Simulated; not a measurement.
Species: Ac IV. Configuration: [Rn].

Method: Dirac Kohn-Sham, BLYP, spin-unpolarised, spherical densities, finite nucleus; Fermi nuclear charge, rms radius 5.6697 fm; computed with a radial shooting solver on a logarithmic mesh with Libxc functionals.

Energy parts (hartree):
part                       energy
total                 -25773.4311
kinetic                31003.3115
electron-nucleus      -65941.9203
Hartree                 9616.1911
exchange-correlation    -451.0134

Orbitals (lengths in bohr, moments of r in powers of bohr; r(90%) holds 90 % of the orbital's charge):
[
 {"orbital": "1s1/2", "occ.": "2", "eigenvalue (hartree)": "-3924.379", "<r^2>": "0.0002874", "r(90%)": "0.0265", "<r>": "0.01434", "<r^4>": "2.337e-07", "small-component weight": "1.18e-01"},
 {"orbital": "2s1/2", "occ.": "2", "eigenvalue (hartree)": "-724.4299", "<r^2>": "0.004257", "r(90%)": "0.0938", "<r>": "0.05946", "<r^4>": "0.00003223", "small-component weight": "2.76e-02"},
 {"orbital": "2p1/2", "occ.": "2", "eigenvalue (hartree)": "-698.4127", "<r^2>": "0.002950", "r(90%)": "0.0815", "<r>": "0.04832", "<r^4>": "0.00001858", "small-component weight": "2.78e-02"},
 {"orbital": "2p3/2", "occ.": "4", "eigenvalue (hartree)": "-578.9667", "<r^2>": "0.004120", "r(90%)": "0.0945", "<r>": "0.05814", "<r^4>": "0.00003334", "small-component weight": "2.38e-02"},
 {"orbital": "3s1/2", "occ.": "2", "eigenvalue (hartree)": "-181.2064", "<r^2>": "0.02752", "r(90%)": "0.228", "<r>": "0.1547", "<r^4>": "0.001150", "small-component weight": "9.42e-03"},
 {"orbital": "3p1/2", "occ.": "2", "eigenvalue (hartree)": "-169.2581", "<r^2>": "0.02479", "r(90%)": "0.220", "<r>": "0.1455", "<r^4>": "0.0009798", "small-component weight": "9.38e-03"},
 {"orbital": "3p3/2", "occ.": "4", "eigenvalue (hartree)": "-141.9860", "<r^2>": "0.03097", "r(90%)": "0.244", "<r>": "0.1632", "<r^4>": "0.001502", "small-component weight": "8.22e-03"},
 {"orbital": "3d3/2", "occ.": "4", "eigenvalue (hartree)": "-122.6072", "<r^2>": "0.02334", "r(90%)": "0.219", "<r>": "0.1410", "<r^4>": "0.0009599", "small-component weight": "8.11e-03"},
 {"orbital": "3d5/2", "occ.": "6", "eigenvalue (hartree)": "-116.9794", "<r^2>": "0.02500", "r(90%)": "0.226", "<r>": "0.1463", "<r^4>": "0.001087", "small-component weight": "7.81e-03"},
 {"orbital": "4s1/2", "occ.": "2", "eigenvalue (hartree)": "-45.59924", "<r^2>": "0.1288", "r(90%)": "0.484", "<r>": "0.3376", "<r^4>": "0.02384", "small-component weight": "3.37e-03"},
 {"orbital": "4p1/2", "occ.": "2", "eigenvalue (hartree)": "-40.24861", "<r^2>": "0.1290", "r(90%)": "0.488", "<r>": "0.3365", "<r^4>": "0.02448", "small-component weight": "3.27e-03"},
 {"orbital": "4p3/2", "occ.": "4", "eigenvalue (hartree)": "-33.26167", "<r^2>": "0.1576", "r(90%)": "0.538", "<r>": "0.3724", "<r^4>": "0.03632", "small-component weight": "2.82e-03"},
 {"orbital": "4d3/2", "occ.": "4", "eigenvalue (hartree)": "-24.61177", "<r^2>": "0.1587", "r(90%)": "0.551", "<r>": "0.3710", "<r^4>": "0.03909", "small-component weight": "2.61e-03"},
 {"orbital": "4d5/2", "occ.": "6", "eigenvalue (hartree)": "-23.31632", "<r^2>": "0.1680", "r(90%)": "0.566", "<r>": "0.3820", "<r^4>": "0.04370", "small-component weight": "2.50e-03"},
 {"orbital": "4f5/2", "occ.": "6", "eigenvalue (hartree)": "-11.98018", "<r^2>": "0.1666", "r(90%)": "0.587", "<r>": "0.3761", "<r^4>": "0.05058", "small-component weight": "2.16e-03"},
 {"orbital": "4f7/2", "occ.": "8", "eigenvalue (hartree)": "-11.65392", "<r^2>": "0.1714", "r(90%)": "0.595", "<r>": "0.3817", "<r^4>": "0.05346", "small-component weight": "2.11e-03"},
 {"orbital": "5s1/2", "occ.": "2", "eigenvalue (hartree)": "-10.39695", "<r^2>": "0.5715", "r(90%)": "1.01", "<r>": "0.7149", "<r^4>": "0.4601", "small-component weight": "1.04e-03"},
 {"orbital": "5p1/2", "occ.": "2", "eigenvalue (hartree)": "-8.37841", "<r^2>": "0.6280", "r(90%)": "1.07", "<r>": "0.7477", "<r^4>": "0.5664", "small-component weight": "9.46e-04"},
 {"orbital": "5p3/2", "occ.": "4", "eigenvalue (hartree)": "-6.80832", "<r^2>": "0.7695", "r(90%)": "1.18", "<r>": "0.8279", "<r^4>": "0.8517", "small-component weight": "7.97e-04"},
 {"orbital": "5d3/2", "occ.": "4", "eigenvalue (hartree)": "-3.85651", "<r^2>": "1.015", "r(90%)": "1.38", "<r>": "0.9445", "<r^4>": "1.573", "small-component weight": "6.12e-04"},
 {"orbital": "5d5/2", "occ.": "6", "eigenvalue (hartree)": "-3.62917", "<r^2>": "1.079", "r(90%)": "1.42", "<r>": "0.9740", "<r^4>": "1.782", "small-component weight": "5.79e-04"},
 {"orbital": "6s1/2", "occ.": "2", "eigenvalue (hartree)": "-2.26459", "<r^2>": "2.825", "r(90%)": "2.26", "<r>": "1.592", "<r^4>": "11.38", "small-component weight": "2.46e-04"},
 {"orbital": "6p1/2", "occ.": "2", "eigenvalue (hartree)": "-1.69649", "<r^2>": "3.546", "r(90%)": "2.55", "<r>": "1.779", "<r^4>": "18.34", "small-component weight": "1.96e-04"},
 {"orbital": "6p3/2", "occ.": "4", "eigenvalue (hartree)": "-1.43756", "<r^2>": "4.434", "r(90%)": "2.85", "<r>": "1.990", "<r^4>": "28.63", "small-component weight": "1.58e-04"}
]

The highest occupied level is 6p3/2 at -39.118 eV. The density falls to 0.001 e/bohr^3 at r = 3.71 bohr. The electron density at the nucleus is 4.848e+06 e/bohr^3.

The calculation behind this took 0.23 s of wall time on one thread of Arm Neoverse N1. The host was shared with other jobs.
